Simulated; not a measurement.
Fractional charge and spin in the 6s shell of radon: the spin-up occupation runs from 0 to 1 and the spin-down occupation from 0 to 1; the fullest corner is Rn3+, [Xe] 4f14 5d10 6p(up 1.5, down 1.5) 6s(up 1, down 1). Calculated with a radial shooting solver on a logarithmic mesh with Libxc functionals: scalar-relativistic Kohn-Sham, PBE, spin-polarised, spherical densities, point nucleus. Energy (eV) minus the two flat planes that join the four corners (they meet along the diagonal where the two added fractions sum to one electron); zero is where a piecewise linear energy would lie.

| down \ up | 0 | 0.25 | 0.5 | 0.75 | 1 |
|---|---|---|---|---|---|
| 0 | 0.000 | -1.125 | -1.497 | -1.120 | 0.000 |
| 0.25 | -1.125 | -1.434 | -0.998 | 0.180 | -1.080 |
| 0.5 | -1.497 | -0.998 | 0.239 | -0.962 | -1.436 |
| 0.75 | -1.120 | 0.180 | -0.962 | -1.378 | -1.074 |
| 1 | 0.000 | -1.080 | -1.436 | -1.074 | 0.000 |

Corners above the fullest one (they belong to Rn4+ and the next ion): (up 1, down 0) 56.643 eV, (up 0, down 1) 56.643 eV, (up 0, down 0) 125.98 eV. With half an added electron in each spin the energy lies 0.239 eV from the planes, and with half an added electron in spin up alone -1.497 eV. The planes are only a guide here: the flat-plane condition holds for ground states with one frontier orbital, while this shell lies below other occupied shells, so the corners above the fullest one are inner-hole states and not the ground states of those ions.

Run times: 15 timed runs behind this took 0.33 to 3.9 s of wall time each (median 0.34 s), on one thread (processor not recorded).
